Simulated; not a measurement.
```yaml
crystal:
  periodic: [false, false, false]
  atoms:
    - {symbol: Si, position_ang: [-0.754887, 0.820513, -1.278457]}
    - {symbol: Se, position_ang: [1.367826, 0.708894, -0.472323]}
    - {symbol: Ge, position_ang: [0.847253, -0.801662, 1.261183]}
    - {symbol: H, position_ang: [-1.226756, -0.517818, -1.718716]}
    - {symbol: H, position_ang: [-0.718402, 1.749371, -2.434148]}
    - {symbol: H, position_ang: [-1.689694, 1.335012, -0.244475]}
    - {symbol: H, position_ang: [0.279276, -2.099036, 0.665964]}
    - {symbol: H, position_ang: [2.166349, -1.072089, 1.994083]}
    - {symbol: H, position_ang: [-0.182566, -0.169484, 2.209789]}
basis:
  gaussian: {orbitals: cc-pVDZ}
total_charge: 1
magnetization: {spin_polarized: true, initial_magnetization: 1}
hamiltonian: {xc: {name: PBE}}
accuracy: high
kpoints: {mp_grid: {grid: [2, 2, 2]}}
output: {forces: true}
```

```sh
$ dft run in.yaml --threads 4 --pin off --events-out ev --progress --plain --max-ram 10444MiB
```

Output, abridged:

```
Error: invalid value for `basis.gaussian`: such a run doesn't read kpoints; remove what it names
```

In this input the input holds a key that doesn't belong there. The input was rejected before any iteration.
